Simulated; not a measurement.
`[CH3][AlH][GeH2][NH2]` + `O[SiH3]` → `[CH3][AlH][O][SiH3]` + `[NH2][GeH3]` at 400 K and 1 bar (cleavage of the Al–Ge bond).

Program: an electronic-structure code. Geometries: PBE0-D4/def2-TZVP. ΔE: electronic, gas phase. CCSD(T)/CBS adds triple-zeta CCSD(T) − MP2 to the extrapolated MP2 energy (def2 sets, frozen cores). For Ge outer-core shells are correlated without core-valence functions, which leaves a few kJ/mol of doubt a bond. Scalar relativity is left out up to krypton. One conformer a species, not always the lowest.

```csv
species,CCSD(T)/CBS energy (Eh),H − E (kJ/mol),S (J/(mol·K))
`[CH3][AlH][GeH2][NH2]`,-2415.70210,259.9,444.3
`O[SiH3]`,-366.69042,120.0,276.4
`[CH3][AlH][O][SiH3]`,-648.63113,225.0,432.3
`[NH2][GeH3]`,-2133.81884,149.5,296.9
```

H − E and S are ideal-gas, rigid-rotor, harmonic terms from PBE0-D4/def2-TZVP, for one conformer and one mirror image of each species. 1 Eh = 2625.50 kJ/mol, R = 8.31446 J/(mol·K).

Problem. By hand: ΔE, ΔH, ΔS and ΔG.

Solution. ΔE = (-648.63113) + (-2133.81884) − (-2415.70210) − (-366.69042) = -0.05745 Eh = -150.8 kJ/mol. Δ(H − E) = 225.0 + 149.5 − 259.9 − 120.0 = -5.4, so ΔH = -156.2 kJ/mol. ΔS = 432.3 + 296.9 − 444.3 − 276.4 = 8.5 J/(mol·K). ΔG = -156.2 − 400 × (8.5)/1000 = -159.6 kJ/mol.

Problem. By hand: the equilibrium constant, and the temperature at which ΔG would vanish if ΔH and ΔS stayed fixed.

Solution. log₁₀ K = −ΔG/(RT ln 10) = 20.8. ΔH and −TΔS have one sign here, so there is no such temperature.

The number of gas molecules stays the same, so ΔS is small and ΔH decides. A doubt of 5 kJ/mol in ΔE shifts log₁₀ K by 0.7 here. Other conformers and mirror images would add mixing entropy, several J/(mol·K) or more a flexible species. Modes under 60 cm⁻¹, often nearly free rotors, make the harmonic entropy too high. These are equilibria of isolated gas molecules and say nothing of rates. Largest T1 diagnostic: 0.011 (customary marks: 0.02 for closed shells, 0.045 for open ones).

ΔS is within the doubt of such terms, so its sign, and with it that verdict, could turn.

Wall times of runs on species here (6 to 12 atoms): PBE0-D4/def2-TZVP relaxation (4 runs), 6 s to 2.4 min each; PBE0-D4/def2-TZVP vibrational analysis (4 runs), 22 s to 3.6 min each. They ran on 2 to 4 threads of Arm Neoverse V2 (where recorded). Some hosts were shared with other jobs. The program was a development build.
